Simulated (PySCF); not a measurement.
**How methods differ on the ionisation energy of Mt(84+)**

Mt(84+) [Ar] 3d7 [3d3/2^4 3d5/2^3, M_J = 9/2] → Mt(85+) [Ar] 3d6 [3d3/2^4 3d5/2^2, M_J = 4], as a difference of total energies. Calculation: PySCF 2.14, in an uncontracted even-tempered set (14 s from 36 bohr⁻², ratio 2.8; 13 p from 47 bohr⁻², ratio 2.8; 8 d from 47 bohr⁻², ratio 2.8; 3 f from 160 bohr⁻², ratio 3); the two-component X2C-1e Hamiltonian. Correlated levels: [Ne] frozen; the 58 highest virtual spinors dropped. "Screened" scales the spin-orbit matrix elements by Boettger's factors to mimic the two-electron term; Breit and QED terms are absent.

| method | ionisation energy (eV) |
| --- | --- |
| GHF (spin-free) | 12269.0 |
| GMP2 (spin-free) | 12270.0 |
| GHF (screened spin-orbit) | 12107.5 |
| GMP2 (screened spin-orbit) | 12107.8 |

Breit and QED terms and the two-electron picture change are absent.

The spin-free rows relax to the high-spin LS determinant and lack the spin-orbit shift.

The labels give the starting determinants; with spin-orbit coupling the two ends relaxed to ⟨J²⟩ = 24.75, ⟨L²⟩ = 17.12, ⟨S²⟩ = 2.66 and ⟨J²⟩ = 20.00, ⟨L²⟩ = 14.42, ⟨S²⟩ = 2.88.

For comparison: 12100 ± 200 eV (theoretical estimate listed by NIST; NIST Atomic Spectra Database, ionization energies).
